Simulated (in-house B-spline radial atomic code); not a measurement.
Ionisation energies along the 67-electron series, configuration 1s2 2s2 2p6 3s2 3p6 3d10 4s2 4p6 4d10 4f14 5s2 5p1/2(2) 5p3/2(3), as differences of self-consistent energies. Dirac energy differences include first-order Breit, QED and recoil terms. NIST's values go from ground level to ground level; the uncertainty of those that are theory runs from under 0.1 % in few-electron ions to several per cent in heavy many-electron ones. Computed with an all-electron radial atomic-structure program (B-spline basis): Dirac-Hartree-Fock, jj configuration that fills j = l - 1/2 first, finite nuclei.

For ions that NIST doesn't list, the configuration is carried over from the isoelectronic series.

A number in brackets counts the electrons of a j subshell.

```
  ion                   configuration after  ionisation energy (eV)  IE/(q+1)² (eV)  -ε less Coulomb ΔSCF (eV)  Breit and QED recoil part (eV)
Db38+  [Kr] 4d10 4f14 5s2 5p1/2(2) 5p3/2(2)                  1433.4         0.94242                    0.55968                         -1.6067
Sg39+  [Kr] 4d10 4f14 5s2 5p1/2(2) 5p3/2(2)                  1494.4         0.93403                     0.5615                         -1.6937
Bh40+  [Kr] 4d10 4f14 5s2 5p1/2(2) 5p3/2(2)                  1556.7         0.92604                    0.56337                         -1.7836
Hs41+  [Kr] 4d10 4f14 5s2 5p1/2(2) 5p3/2(2)                  1620.1         0.91843                    0.56529                         -1.8766
Mt42+  [Kr] 4d10 4f14 5s2 5p1/2(2) 5p3/2(2)                  1684.8         0.91118                    0.56725                         -1.9729
Ds43+  [Kr] 4d10 4f14 5s2 5p1/2(2) 5p3/2(2)                  1750.6         0.90426                    0.56925                         -2.0723
Rg44+  [Kr] 4d10 4f14 5s2 5p1/2(2) 5p3/2(2)                  1817.7         0.89764                    0.57129                         -2.1749
Cn45+  [Kr] 4d10 4f14 5s2 5p1/2(2) 5p3/2(2)                  1886.0         0.89132                    0.57336                         -2.2808
Fl47+  [Kr] 4d10 4f14 5s2 5p1/2(2) 5p3/2(2)                  2026.3         0.87947                    0.57758                         -2.5025
Mc48+  [Kr] 4d10 4f14 5s2 5p1/2(2) 5p3/2(2)                  2098.3         0.87392                    0.57973                         -2.6184
Lv49+  [Kr] 4d10 4f14 5s2 5p1/2(2) 5p3/2(2)                  2171.5         0.86859                    0.58189                         -2.7378
Ts50+  [Kr] 4d10 4f14 5s2 5p1/2(2) 5p3/2(2)                  2245.9         0.86348                    0.58406                         -2.8608
Og51+  [Kr] 4d10 4f14 5s2 5p1/2(2) 5p3/2(2)                  2321.6         0.85857                    0.58623                         -2.9873
```

Time and hardware: 26 timed runs behind this took 0.62 to 2.1 s of wall time each (median 0.97 s), on one thread (processor not recorded).
